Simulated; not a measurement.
Values are calculated unless marked as measured or tabulated.
Ionisation ladder of neon, from Ne I to Ne VIII. Each ion is in the ground configuration listed by NIST, and IE = E(next ion) - E(this ion). Code: a radial shooting solver on a logarithmic mesh with Libxc functionals. Model: scalar-relativistic Kohn-Sham, PBEsol, spin-polarised, spherical densities, finite nucleus; open shells are filled with parallel spins first; Fermi nuclear charge, rms radius 3.0055 fm.

Ne I: configuration [Ne]; E (hartree) -128.67179; IE, Delta-SCF (eV) 21.890; -e(HOMO) (eV) 13.271; HOMO 2p; <r> HOMO (bohr) 0.981; IE, NIST (eV) 21.565; kind exp.; error (eV) +0.325
Ne II: configuration [He] 2s2 2p5; E (hartree) -127.86735; IE, Delta-SCF (eV) 41.243; -e(HOMO) (eV) 31.081; HOMO 2p down; <r> HOMO (bohr) 0.893; IE, NIST (eV) 40.963; kind exp.; error (eV) +0.280
Ne III: configuration [He] 2s2 2p4; E (hartree) -126.35170; IE, Delta-SCF (eV) 63.070; -e(HOMO) (eV) 51.825; HOMO 2p down; <r> HOMO (bohr) 0.827; IE, NIST (eV) 63.423; kind exp.; error (eV) -0.353
Ne IV: configuration [He] 2s2 2p3; E (hartree) -124.03391; IE, Delta-SCF (eV) 97.508; -e(HOMO) (eV) 83.600; HOMO 2p up; <r> HOMO (bohr) 0.744; IE, NIST (eV) 97.190; kind semi-emp.; error (eV) +0.318
Ne V: configuration [He] 2s2 2p2; E (hartree) -120.45056; IE, Delta-SCF (eV) 126.82; -e(HOMO) (eV) 111.82; HOMO 2p up; <r> HOMO (bohr) 0.700; IE, NIST (eV) 126.25; kind exp.; error (eV) +0.6
Ne VI: configuration [He] 2s2 2p1; E (hartree) -115.79009; IE, Delta-SCF (eV) 157.84; -e(HOMO) (eV) 142.12; HOMO 2p up; <r> HOMO (bohr) 0.664; IE, NIST (eV) 157.93; kind exp.; error (eV) -0.1
Ne VII: configuration [He] 2s2; E (hartree) -109.98970; IE, Delta-SCF (eV) 204.98; -e(HOMO) (eV) 191.98; HOMO 2s; <r> HOMO (bohr) 0.709; IE, NIST (eV) 207.27; kind exp.; error (eV) -2.3
Ne VIII: configuration [He] 2s1; E (hartree) -102.45683; IE, Delta-SCF (eV) 239.09; -e(HOMO) (eV) 225.74; HOMO 2s up; <r> HOMO (bohr) 0.686; IE, NIST (eV) 239.10; kind semi-emp.; error (eV) 0.0

Reference values: NIST Atomic Spectra Database (exp. = measured, semi-emp. = semi-empirical, theory = theoretical value adopted there). The ionisation energy per charge of the ion left behind rises most, in proportion, at Ne IV ([He] 2s2 2p3), from 21.023 to 24.377 eV. Against the entries that are not theoretical the mean signed error is +0.2 % and the largest +1.5 %. Open shells are spherical and high-spin; term and fine-structure splittings are not resolved.

Cost: 9 timed runs behind this needed 0.04 to 2.7 s of wall time each (median 0.06 s), on one thread (processor not recorded).
